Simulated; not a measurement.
Program: an electronic-structure code. Geometries: PBE0-D4/def2-TZVP. ΔE: electronic, gas phase. CBS: MP2 limit from def2 TZ/QZ plus the TZ coupled-cluster correction, frozen cores. Functionals use def2-TZVPP. Each species was taken in one conformer, which may not be the lowest.

`C[SiH](C)OP` + `CCOC` → `COC(C)C` + `C[SiH2]OP`  (formal exchange of groups at a C–Si bond)

```
      species  r2SCAN-D4 energy (Eh)
`C[SiH](C)OP`             -787.71622
       `CCOC`             -194.30501
    `COC(C)C`             -233.61226
  `C[SiH2]OP`             -748.39218
```

Q: Work out ΔE.

A: ΔE = (-233.61226) + (-748.39218) − (-787.71622) − (-194.30501) = 0.01679 Eh = +44.1 kJ/mol. CCSD(T)/CBS gives +39.3 kJ/mol.

Largest T1 diagnostic among the species: 0.012.

Wall times of runs on species here: CCSD(T)/def2-TZVPP single point (4 runs), 91 s to 14 min each. They ran on 2 to 4 threads of various AMD EPYC and Arm Neoverse processors (where recorded). Some shared hosts; development build.
